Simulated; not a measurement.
All-electron atom: Bh4+ in [Rn] 5f14 6d2.5 6f0.5 (fractional occupations, a model configuration). Method: scalar-relativistic Kohn-Sham, revPBE, spin-polarised, spherical densities, finite nucleus; open shells are filled with parallel spins first (spin-orbit coupling, left out, can overturn this in heavy ions); Fermi nuclear charge, rms radius 5.97 fm (estimated from 0.836 A^(1/3) + 0.57 fm); computed with a radial shooting solver on a logarithmic mesh with Libxc functionals.

Unscreened Slater integrals over Kohn-Sham orbitals (hartree). They are taken over the spin-up orbitals. Empty in this configuration: 7s.

| integral | value |
|---|---|
| F0(6f,6f) | 0.27056 |
| F2(6f,6f) | 0.14620 |
| F4(6f,6f) | 0.097352 |
| F6(6f,6f) | 0.071955 |
| F0(6f,6d) | 0.32766 |
| F2(6f,6d) | 0.12864 |
| F4(6f,6d) | 0.073533 |
| G1(6f,6d) | 0.11216 |
| G3(6f,6d) | 0.070394 |
| G5(6f,6d) | 0.050465 |
| F0(6f,5f) | 0.34874 |
| F2(6f,5f) | 0.051270 |
| F4(6f,5f) | 0.019079 |
| F6(6f,5f) | 0.011218 |
| G0(6f,5f) | 0.011262 |
| G2(6f,5f) | 0.012902 |
| G4(6f,5f) | 0.010246 |
| G6(6f,5f) | 0.0081206 |
| F0(6f,6p) | 0.33899 |
| F2(6f,6p) | 0.090403 |
| G2(6f,6p) | 0.029211 |
| G4(6f,6p) | 0.021093 |
| F0(6f,7s) | 0.31108 |
| G3(6f,7s) | 0.11144 |
| F0(6d,6d) | 0.50291 |
| F2(6d,6d) | 0.27396 |
| F4(6d,6d) | 0.18546 |
| F0(6d,5f) | 0.61857 |
| F2(6d,5f) | 0.19359 |
| F4(6d,5f) | 0.098796 |
| G1(6d,5f) | 0.076554 |
| G3(6d,5f) | 0.065912 |
| G5(6d,5f) | 0.052303 |
| F0(6d,6p) | 0.56920 |
| F2(6d,6p) | 0.28492 |
| G1(6d,6p) | 0.32040 |
| G3(6d,6p) | 0.20307 |
| F0(6d,7s) | 0.42669 |
| G2(6d,7s) | 0.15095 |
| F0(5f,5f) | 1.0933 |
| F2(5f,5f) | 0.55278 |
| F4(5f,5f) | 0.36600 |
| F6(5f,5f) | 0.27088 |
| F0(5f,6p) | 0.79951 |
| F2(5f,6p) | 0.33085 |
| G2(5f,6p) | 0.17641 |
| G4(5f,6p) | 0.13704 |
| F0(5f,7s) | 0.48640 |
| G3(5f,7s) | 0.027695 |
| F0(6p,6p) | 0.68772 |
| F2(6p,6p) | 0.37870 |
| F0(6p,7s) | 0.45844 |
| G1(6p,7s) | 0.059254 |
| F0(7s,7s) | 0.38583 |

Derived for the open shells (J is the average intra-shell exchange parameter used in DFT+U). 6d: Racah B = F2/49 - 5 F4/441 = 0.003488 hartree, C = 35 F4/441 = 0.01472 hartree, C/B = 4.22, F4/F2 = 0.677, J = (F2 + F4)/14 = 0.03282 hartree. 6f: F4/F2 = 0.666, F6/F2 = 0.492, J = (286 F2 + 195 F4 + 250 F6)/6435 = 0.01224 hartree.

Timing: the calculation behind this took 0.52 s on one thread (processor not recorded).
